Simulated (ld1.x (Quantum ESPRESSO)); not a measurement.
## polonium: variants of one PAW potential

Base potential:

- Element: polonium
- Generator: ld1.x (Quantum ESPRESSO) 7.5
- Type: PAW
- Functional: PBE
- Relativity: fully relativistic
- Frozen core: [Xe] 4f14
- Valence charge: 16
- Reference configuration: 5d10 6s2 6p3 (charge +1)
- Partial waves: 6s (bound): rcut 1.65, rcutus 1.90 bohr; 6s channel at -0.15 Ry: rcut 1.65, rcutus 1.90 bohr; 6p (bound): rcut 2.10, rcutus 2.30 bohr; 6p channel at -0.15 Ry: rcut 2.10, rcutus 2.30 bohr; 5d (bound): rcut 1.35, rcutus 1.85 bohr; 5d channel at -2.55 Ry: rcut 1.35, rcutus 1.85 bohr; 5f channel at 0.2 Ry: rcut 1.90, rcutus 2.30 bohr; 5f channel at 1.35 Ry: rcut 1.90, rcutus 2.30 bohr
- Local potential: all-electron potential smoothed inside 1.40 bohr (lloc = -2)
- Core correction: a·sin(br)/r model core inside 1.10 bohr
- Augmentation charge: BESSEL, radius 1.25 bohr

Open shells are filled in proportion to 2j + 1 (rel_dist='average').

Cutoffs, loose and tight: the cutoffs (Ry, on a coarse ladder) from which the occupation-weighted sum of valence levels, in a spherical-Bessel basis at the reference potential, stays within 10 and 1 mRy of its value at 400 Ry. They do not see the model core or the augmentation charge, which bear on the density cutoff. Test errors are all-electron minus pseudo excitation energies from the reference, over the configurations 5d10 6s2 6p4; 5d10 6s2 6p2; 5d10 6s2 6p1; 5d9 6s2 6p4; 5d10 6s2 6p4.3; 5d10 6s1 6p4; 5d10 6s2 6p3.5. A dash means not determined; rows that change the core or the reference have their own tests. The largest error is taken over the tests solved by every variant that gives reliable tests at all: 5d10 6s2 6p1; 5d10 6s2 6p2; 5d10 6s2 6p4.

Cutoffs are not given where the Bessel-basis levels miss the radial ones by over 6 mRy, ghosts where they miss by over 20 mRy; a channel whose overlap is not positive is not tested.

| change | outcome | bound ghosts | largest test error (meV) |
| --- | --- | --- | --- |
| base | generated | not determined | +1.9 |
| all radii but the core radius scaled by about 0.75 (s 1.42, p 1.74, d 1.40, f 1.74 bohr, rcut 1.24/1.58/1.02/1.42); local potential all-electron potential smoothed inside 1.06 bohr (lloc = -2); augmentation BESSEL, radius 0.94 bohr | failed: new_paw_hamiltonian: negative rho | – | – |
| all radii but the core radius scaled by about 0.90 (s 1.70, p 2.06, d 1.66, f 2.06 bohr, rcut 1.48/1.88/1.22/1.70); local potential all-electron potential smoothed inside 1.26 bohr (lloc = -2); augmentation BESSEL, radius 1.12 bohr | failed: new_paw_hamiltonian: negative rho | – | – |
| all radii but the core radius scaled by about 0.95 (s 1.80, p 2.18, d 1.74, f 2.18 bohr, rcut 1.56/1.98/1.28/1.80); local potential all-electron potential smoothed inside 1.32 bohr (lloc = -2); augmentation BESSEL, radius 1.18 bohr | generated | not determined | -2.2 |
| all radii but the core radius scaled by about 1.11 (s 2.12, p 2.56, d 2.06, f 2.56 bohr, rcut 1.84/2.34/1.50/2.12); local potential all-electron potential smoothed inside 1.56 bohr (lloc = -2); augmentation BESSEL, radius 1.40 bohr | generated | not determined | +5.0 |
| all radii but the core radius scaled by about 1.19 (s 2.26, p 2.74, d 2.20, f 2.74 bohr, rcut 1.96/2.50/1.60/2.26); local potential all-electron potential smoothed inside 1.66 bohr (lloc = -2); augmentation BESSEL, radius 1.48 bohr | generated | not determined | +4.9 |
| all radii but the core radius scaled by about 1.26 (s 2.40, p 2.90, d 2.34, f 2.90 bohr, rcut 2.08/2.66/1.70/2.40); local potential all-electron potential smoothed inside 1.78 bohr (lloc = -2); augmentation BESSEL, radius 1.58 bohr | generated | not determined | +3.2 |
| all radii but the core radius scaled by about 1.30 (s 2.46, p 2.98, d 2.40, f 2.98 bohr, rcut 2.14/2.72/1.74/2.46); local potential all-electron potential smoothed inside 1.82 bohr (lloc = -2); augmentation BESSEL, radius 1.62 bohr | generated | not determined | +2.2 |

(1) What comes out with this change to the base: all radii but the core radius scaled by about 0.80 (s 1.52, p 1.84, d 1.48, f 1.84 bohr, rcut 1.32/1.68/1.08/1.52); local potential all-electron potential smoothed inside 1.12 bohr (lloc = -2); augmentation BESSEL, radius 1.00 bohr?

(2) What comes out with this change to the base: all radii but the core radius scaled by about 1.39 (s 2.64, p 3.20, d 2.58, f 3.20 bohr, rcut 2.30/2.92/1.88/2.64); local potential all-electron potential smoothed inside 1.94 bohr (lloc = -2); augmentation BESSEL, radius 1.74 bohr?

## Answers

(1) outcome: failed: run_pseudo: Errors in PS-KS equation. Cause: the pseudo-atom solver did not find the valence states with the expected number of nodes, which is the usual sign of a ghost state.

(2) outcome: failed: compute_chi: n is too large. Cause: near the origin the numerical χ = (ε − T − V_loc)φ did not join its small-r series within 0.05 bohr.

Reading the sweep of the scale of all radii but the core radius (base = 1) (base included, trends over the rows without a ghost): The generation fails at 0.75, 0.8, 0.9, 1.39.

Time and hardware: 10 timed runs behind this (4 unconverged or failed) lasted 0.2 to 4.9 s of wall time each (median 4 s), on one thread (processor not recorded).
